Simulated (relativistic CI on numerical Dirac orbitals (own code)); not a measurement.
# Line list: Forbidden lines, Cn XXXIV

Calculated at this level of theory: Dirac-Coulomb-Breit CI, orbitals from a KLI potential per configuration, model QED (radiative potential, 1s self-energy scaled to tabulated hydrogen-like ionisation energies up to Z = 110 and extrapolated), unscaled Slater integrals (own radial code, finite nucleus).

Configurations in the expansion (outside the closed core [Kr] 4d10 4f14): 5s2.5p6.5d10.5f, 5s2.5p6.5d10.6s, 5s2.5p6.5d10.5g, 5s2.5p6.5d10.6p, 5s2.5p6.5d9.5f2, 5s2.5p6.5d9.5f.6s, 5s2.5p6.5d10.6d, 5s2.5p6.5d9.5f.5g, 5s2.5p5.5d10.5f2, 5s2.5p6.5d9.5f.6p, 5s2.5p6.5d10.7s, 5s2.5p6.5d10.6f, 5s2.5p6.5d10.7p, 5s2.5p5.5d10.5f.5g, 5s2.5p6.5d10.6g, 5s.5p6.5d10.5f2, 5s2.5p6.5d10.7d, 5s2.5p5.5d10.5f.6s, 5s2.5p6.5d10.8s. Double excitations out of closed p, d and f shells are left out; levels of such configurations are missing from the list, as are those of other unlisted configurations, and high levels can miss mixing partners.

```csv
λ vac (nm),Lower,Upper,Type,A (s⁻¹),E lower (cm⁻¹),E upper (cm⁻¹)
5.3001,5s2.5p6.5d10.5f 2F°_5/2 [1],5s2.5p6.5d9.5f.6s 2F°_5/2 [78],E2,5.04e+07,0,1886764
5.3076,5s2.5p6.5d10.5f 2F°_5/2 [1],5s2.5p6.5d9.5f.6s 4G°_9/2 [77],E2,1.64e+07,0,1884073
5.3346,5s2.5p6.5d10.5f 2F°_5/2 [1],5s2.5p6.5d9.5f.6s 4F°_7/2 [74],E2,2.78e+05,0,1874568
5.3542,5s2.5p6.5d10.5f 2F°_5/2 [1],5s2.5p6.5d9.5f.6s 2D°_3/2 [72],E2,4.56e+07,0,1867681
5.3734,5s2.5p6.5d10.5f 2F°_5/2 [1],5s2.5p6.5d9.5f.6s 2H°_9/2 [71],E2,3.82e+07,0,1861036
5.3837,5s2.5p6.5d10.5f 2F°_5/2 [1],5s2.5p6.5d9.5f.6s 4D°_5/2 [69],E2,2.05e+06,0,1857459
5.4312,5s2.5p6.5d10.5f 2F°_5/2 [1],5s2.5p6.5d9.5f.6s 2P°_1/2 [65],E2,4.99e+07,0,1841227
5.4710,5s2.5p6.5d10.5f 2F°_5/2 [1],5s2.5p6.5d9.5f.6s 4P°_3/2 [61],E2,5.41e+06,0,1827810
5.5141,5s2.5p6.5d10.5f 2F°_7/2 [2],5s2.5p6.5d9.5f.6s 2F°_5/2 [78],E2,1.36e+06,73224,1886764
5.5364,5s2.5p6.5d10.5f 2F°_5/2 [1],5s2.5p6.5d9.5f.6s 4P°_1/2 [58],E2,5.53e+06,0,1806227
5.5514,5s2.5p6.5d10.5f 2F°_7/2 [2],5s2.5p6.5d9.5f.6s 4F°_7/2 [74],E2,6.39e+04,73224,1874568
5.6046,5s2.5p6.5d10.5f 2F°_7/2 [2],5s2.5p6.5d9.5f.6s 4D°_5/2 [69],E2,1.31e+05,73224,1857459
5.6070,5s2.5p6.5d10.5f 2F°_7/2 [2],5s2.5p6.5d9.5f.6s 4H°_11/2 [68],E2,2.49e+05,73224,1856718
5.6993,5s2.5p6.5d10.5f 2F°_7/2 [2],5s2.5p6.5d9.5f.6s 4P°_3/2 [61],E2,1.03e+06,73224,1827810
5.7933,5s2.5p6.5d10.5f 2F°_7/2 [2],5s2.5p6.5d9.5f2 2H_11/2 [57],M2,4.41e+04,73224,1799362
5.8233,5s2.5p6.5d10.5f 2F°_5/2 [1],5s2.5p6.5d9.5f2 4D_1/2 [33],M2,1.24e+05,0,1717251
5.8644,5s2.5p6.5d10.5f 2F°_7/2 [2],5s2.5p6.5d9.5f2 2H_11/2 [52],M2,3.68e+04,73224,1778424
5.9077,5s2.5p6.5d10.5f 2F°_7/2 [2],5s2.5p6.5d9.5f2 2H_11/2 [46],M2,1.30e+04,73224,1765942
6.0179,5s2.5p6.5d10.5f 2F°_7/2 [2],5s2.5p6.5d9.5f2 4H_11/2 [36],M2,2.51e+03,73224,1734927
6.1861,5s2.5p6.5d10.5f 2F°_7/2 [2],5s2.5p6.5d9.5f2 4H_11/2 [22],M2,1.46e+03,73224,1689738
100.54,5s2.5p6.5d9.5f2 4H_11/2 [36],5s2.5p6.5d9.5f2 2I_13/2 [62],M1,6.47e+03,1734927,1834389
113.55,5s2.5p6.5d9.5f2 2K_13/2 [9],5s2.5p6.5d9.5f2 4I_13/2 [31],M1,2.58e+03,1624724,1712793
121.19,5s2.5p6.5d9.5f2 4I_13/2 [31],5s2.5p6.5d9.5f2 2K_15/2 [55],M1,4.40e+03,1712793,1795306
136.57,5s2.5p6.5d10.5f 2F°_5/2 [1],5s2.5p6.5d10.5f 2F°_7/2 [2],M1,4.52e+03,0,73224
137.03,5s2.5p6.5d9.5f2 4K_15/2 [19],5s2.5p6.5d9.5f2 4K_17/2 [42],M1,5.42e+03,1682102,1755079
138.01,5s2.5p6.5d9.5f2 4I_11/2 [12],5s2.5p6.5d9.5f2 2H_11/2 [32],M1,2.94e+03,1641551,1714008
140.37,5s2.5p6.5d9.5f2 4I_11/2 [12],5s2.5p6.5d9.5f2 4I_13/2 [31],M1,4.63e+03,1641551,1712793
149.69,5s2.5p6.5d9.5f2 2H_9/2 [17],5s2.5p6.5d9.5f2 4H_11/2 [36],M1,4.38e+03,1668123,1734927
169.09,5s2.5p6.5d9.5f2 4H_9/2 [10],5s2.5p6.5d9.5f2 4H_11/2 [22],M1,2.98e+03,1630599,1689738
174.28,5s2.5p6.5d9.5f2 2K_13/2 [9],5s2.5p6.5d9.5f2 4K_15/2 [19],M1,4.33e+03,1624724,1682102
```

Terms are leading LS components. Brackets give the number of a level in order of energy, since labels repeat. The list gives strong lines, with weight on those to low levels, among the lowest 400 of 812 levels, so that lines to higher ones, which can be the strongest, are missing. Levels whose partners in the same complex of configurations lie outside the list can be far off, and so can their lines. Rates are taken at the computed energies, electric ones in the length gauge.

At this charge transitions that keep the count of f electrons are usually good to a few per cent. Terms inside the open d or f shell come out 10 to 20 % too wide with unscaled integrals. Levels that differ in their count of f electrons can be misplaced by several ten thousand cm⁻¹, since the correlation energy of f electrons is missing or only estimated; rates across such gaps can be off by orders of magnitude.

LS names give the leading component of a level, which can be under half, so a name can repeat, a term be missing and a line seem to break the LS rules.

Run time: the calculation behind this needed 2.3 s of wall time on one thread of AMD EPYC 7B13 (Zen 3). The host was shared with other jobs, which can slow a run.
